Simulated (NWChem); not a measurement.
```tsv
	SMILES	formula	geometry optimised at
A	Cl[Se]Br	SeBrCl	PBE0/def2-SVP
B	Cl[SeH]	HSeCl	PBE0/def2-SVP
C	F[Te][SeH]	HTeSeF	PBE0/def2-SVP
D	[SeH][Te]Br	HTeSeBr	PBE0/def2-SVP
```

Rank by vertical ionisation energy (ΔSCF), lowest first, as NWChem gives it at PBE0/def2-SVP; def2 core potentials past Kr. Flexible species stand in one conformer each, which need not be the lowest.

D (8.58 eV), C (8.80 eV), A (9.19 eV), B (9.53 eV)
